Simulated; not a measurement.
Program: an electronic-structure code. Geometries: PBE0-D4/def2-TZVP. ΔE: electronic, gas phase. CCSD(T)/CBS is the MP2 limit (def2-TZVPP, def2-QZVPP) plus CCSD(T) − MP2 in def2-TZVPP, frozen cores. This one scheme is used for every species. Functionals use def2-TZVPP. For Ge outer-core shells are correlated without core-valence functions, which leaves a few kJ/mol of doubt a bond. Scalar relativity is left out up to krypton. Each species was taken in one conformer, which may not be the lowest.

`O=C=[N][GeH3]` + CH₃SH → `C[S][GeH3]` + `N=C=O`  (ligand exchange at a Ge–N bond)

| level | ΔE (kcal/mol) |
| --- | --- |
| r2SCAN0-D4 | -1.3 |
| HF/def2-SVP | 5.3 |
| HF/def2-TZVPP | 4.4 |
| CCSD/def2-TZVPP | 1.2 |

Question: What does CCSD(T)/CBS give? (An estimate is asked.)

Answer: The calculation gave: -0.6 kcal/mol. The listed levels differ from it by -0.7, 5.9, 5.0, 1.8 kcal/mol.

Largest T1 diagnostic among the species: 0.018.

The D4 term adds −0.9 kcal/mol with B3LYP and −0.5 kcal/mol with PBE0; it sums over pairs of atoms, weighted by their polarisabilities, and B3LYP, whose exchange is more repulsive, gets the larger term. In def2-TZVPP, CCSD(T) changes the Hartree–Fock value by −3.9 kcal/mol (the triples alone add −0.7 kcal/mol) and MP2 changes it by −4.1 kcal/mol.

B3LYP here is the variant with VWN-RPA as its local correlation; programs differ in this.

CCSD(T)/CBS has its own doubt, a few kJ/mol and more with outer-core shells, so smaller differences from it don't rank the levels.

Wall times of runs on species here (4 to 9 atoms): PBE0-D4/def2-TZVPP single point (4 runs), 0.35 to 2 s each; PBE0-D4/def2-TZVP vibrational analysis (4 runs), 7.5 to 85 s each. They ran on 2 to 4 threads of AMD EPYC 7R13 or Intel Xeon 6975P-C (where recorded). Some hosts were shared, and the program was a development build.
